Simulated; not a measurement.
Two structures of C$_{2}$H$_{10}$AlN, singlet, reached by relaxing down either side of one saddle point (PBE0-D4/def2-TZVP). Energies are electronic, without zero-point energy. Basis: def2-TZVPP and def2-QZVPP; cores frozen in the correlated methods. Extrapolation: Hartree–Fock as exp(−7.88 √X), correlation as X^−2.97. First:

```tsv
atom	x (Å)	y (Å)	z (Å)
Al1	-0.1695	-1.1676	-0.3438
H2	0.7840	-1.5576	-1.5523
C3	0.4102	-1.0845	1.5165
N4	-1.8754	-0.9003	-0.7440
H5	1.4724	1.1477	-0.9871
C6	0.8224	1.9142	-0.5606
H7	-0.2532	-0.4685	2.1299
H8	1.4226	-0.6806	1.6062
H9	0.4281	-2.0846	1.9628
H10	-2.6006	-0.6725	-0.0834
H11	-2.2618	-0.9715	-1.6713
H12	1.0290	2.0204	0.5036
H13	1.0182	2.8582	-1.0687
H14	-0.2263	1.6473	-0.7078
```

Second:

Al1  (-0.358, 0.079, 0.129)
H2  (1.238, -1.128, -1.678)
C3  (0.320, -0.945, 1.649)
N4  (-1.655, -0.633, -0.854)
H5  (1.869, -0.881, -1.357)
C6  (0.248, 1.885, -0.308)
H7  (-0.040, -0.528, 2.596)
H8  (1.413, -0.921, 1.695)
H9  (0.013, -1.994, 1.619)
H10  (-2.070, -1.537, -0.695)
H11  (-2.103, -0.181, -1.634)
H12  (1.339, 1.963, -0.273)
H13  (-0.076, 2.207, -1.301)
H14  (-0.139, 2.614, 0.412)
(Å)

Q: Which bonds change from the first to the second?

A: CH₆AlN ([CH3][AlH][NH2]) + CH₄ → C₂H₈AlN ([CH3][Al]([CH3])[NH2]) + H₂; bonds formed: Al1–C6, H2–H5; bonds broken: Al1–H2, H5–C6.

Q: Give the saddle point's structure and its height above each. (To be estimated.)

A: By the calculation: 171.6 kJ/mol above the first and 143.7 kJ/mol above the second (CCSD(T) at an estimated basis limit (MP2 extrapolated from triple and quadruple zeta, plus CCSD(T) − MP2 in triple zeta)).
Al1  (-0.130, -0.413, -0.137)
H2  (1.144, -0.753, -1.304)
C3  (0.432, -1.037, 1.616)
N4  (-1.785, -0.571, -0.776)
H5  (1.022, 0.293, -1.111)
C6  (0.557, 1.564, -0.538)
H7  (-0.056, -0.464, 2.410)
H8  (1.512, -0.938, 1.748)
H9  (0.178, -2.090, 1.774)
H10  (-2.371, -1.365, -0.575)
H11  (-2.133, -0.096, -1.593)
H12  (1.365, 1.889, 0.116)
H13  (0.660, 2.053, -1.510)
H14  (-0.394, 1.928, -0.122)
(Å)

No T1 diagnostic of these runs exceeds 0.011.

Labels in which every atom is bracketed show which atoms are joined, not bond orders.

For scale, one of the runs: CCSD(T)/def2-TZVPP, 275 basis functions, launched by `dft run in.yaml --threads 4 --pin off --events-out ev --progress --plain --max-ram 9574MiB`. Hardware: 4 CPU threads of an AMD EPYC, shared host. Wall time 4.8 min; peak host memory 7.4 GiB.
